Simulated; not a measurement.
Computed with an electronic-structure code on PBE0-D4/def2-TZVP structures; ΔE is electronic, products minus reactants. CCSD(T)/CBS is the MP2 limit (def2-TZVPP, def2-QZVPP) plus CCSD(T) − MP2 in def2-TZVPP, frozen cores. This one scheme is used for every species. Scalar relativity is left out up to krypton. One conformer a species, not always the lowest.

`[SiH3][O][Zn][Cl]` + `C[O][Al]([OH])[OH]` → `C[O][Zn][Cl]` + `[OH][Al]([OH])[O][SiH3]`  (redistribution)

```
                  species  MP2/def2-TZVPP energy (Eh)
      `[SiH3][O][Zn][Cl]`                 -2604.08016
     `C[O][Al]([OH])[OH]`                  -508.55454
           `C[O][Zn][Cl]`                 -2353.00323
`[OH][Al]([OH])[O][SiH3]`                  -759.62967
```

**Question.** Work out ΔE.

**Answer.** ΔE = (-2353.00323) + (-759.62967) − (-2604.08016) − (-508.55454) = 0.00180 Eh = +4.7 kJ/mol. CCSD(T)/CBS gives +4.0 kJ/mol.

Largest T1 diagnostic among the species: 0.015.

Wall-clock times of runs on species here: PBE0-D4/def2-TZVP vibrational analysis (3 runs), 68 s to 1.9 min each. They ran on 4 threads of AMD EPYC 7R43 or Arm Neoverse V1. Shared hosts; development build.
